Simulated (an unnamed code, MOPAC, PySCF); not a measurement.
diberyllocene Be2Cp2, neutral singlet in the gas phase. The geometry has D5h symmetry (within 0.05 Å) and had no frequency check at the DFT level, so a distortion to lower symmetry isn't ruled out.

Cartesian coordinates (Å):
```xyz
22

Be     0.0024    -0.0032     1.0184
Be    -0.0025    -0.0029    -1.0184
C      1.2205    -0.0008     2.5644
H      2.3145    -0.0018     2.4972
C      0.3822     1.1547     2.5644
H      0.7209     2.1950     2.4970
C     -0.9758     0.7145     2.5685
H     -1.8608     1.3582     2.5048
C     -0.9769    -0.7131     2.5712
H     -1.8627    -1.3557     2.5101
C      0.3805    -1.1552     2.5688
H      0.7178    -2.1962     2.5056
C      1.2083    -0.0006    -2.5702
H      2.3026    -0.0019    -2.5082
C      0.3704     1.1552    -2.5658
H      0.7098     2.1954    -2.4997
C     -0.9878     0.7156    -2.5637
H     -1.8721     1.3595    -2.4957
C     -0.9893    -0.7120    -2.5667
H     -1.8751    -1.3544    -2.5016
C      0.3679    -1.1547    -2.5708
H      0.7051    -2.1958    -2.5095
```
Charge 0, spin multiplicity 1.

All levels are single points at this geometry (PBE-D3(BJ)/def2-SVP); Pople sets use spherical d functions. Orbital energies aren't observables, and empty levels follow the basis.

```tsv
level	HOMO (eV)	LUMO (eV)	gap (eV)	dipole (D)	vertical IE, Delta-SCF (eV)
B3LYP-D3(BJ)/def2-SVPD in the unnamed code	-5.21	0.35	5.56	0.00	7.21
PBE-D3(BJ)/def2-SVPD in the unnamed code	-4.37	-0.05	4.32	0.00	7.12
PBE0-D3(BJ)/def2-SVPD in the unnamed code	-5.36	0.60	5.96	0.00	–
HF/STO-3G in PySCF	-5.85	9.30	15.16	0.00	–
AM1 in MOPAC	-9.05	1.36	10.41	0.00	–
PM3 in MOPAC	-9.34	0.01	9.35	0.01	–
PM6 in MOPAC	-8.55	1.00	9.54	0.01	–
PM7 in MOPAC	-9.35	0.80	10.15	0.01	–
```

The unnamed code is an electronic-structure program.
